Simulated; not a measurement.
The same group exchange along the group Cl, Br, I.

Isolated molecules relaxed with PBE0-D4/def2-TZVP; ΔE leaves out vibrations. CBS: MP2 limit from def2 TZ/QZ plus the TZ coupled-cluster correction, frozen cores. This one scheme is used for every species. Functionals use def2-TZVPP. Elements past krypton have def2 core potentials. For Br, I outer-core shells are correlated without core-valence functions, which leaves a few kJ/mol of doubt a bond. Scalar relativity is left out up to krypton. Each species was taken in one conformer, which may not be the lowest.

```
                                      reaction  PBE-D4 (eV)  RPA@PBE/def2-TZVPP (eV)  HF/CBS(def2) (eV)  r2SCAN-D4 (eV)  CCSD(T)/CBS(def2) (eV)
`C=C(N)Cl` + `[AlH3]` → `C=[C](N)[AlH2]` + HCl        -0.60                    -0.62              -0.59           -0.60                   -0.65
`C=C(N)Br` + `[AlH3]` → `C=[C](N)[AlH2]` + HBr        -0.58                    -0.56              -0.62           -0.60                   -0.62
  `C=C(N)I` + `[AlH3]` → `C=[C](N)[AlH2]` + HI        -0.55                    -0.52              -0.63           -0.57                   -0.53
```

Largest T1 diagnostic: 0.012, for `C=[C](N)[AlH2]`.

Wall times of runs on species here (2 to 10 atoms): PBE-D4/def2-TZVPP single point (8 runs), 0.25 to 3.4 s each; PBE0-D4/def2-TZVP vibrational analysis (8 runs), 1.5 s to 2.6 min each. They ran on 2 threads of various AMD EPYC and Arm Neoverse processors (where recorded). Some hosts were shared, and the program was a development build.
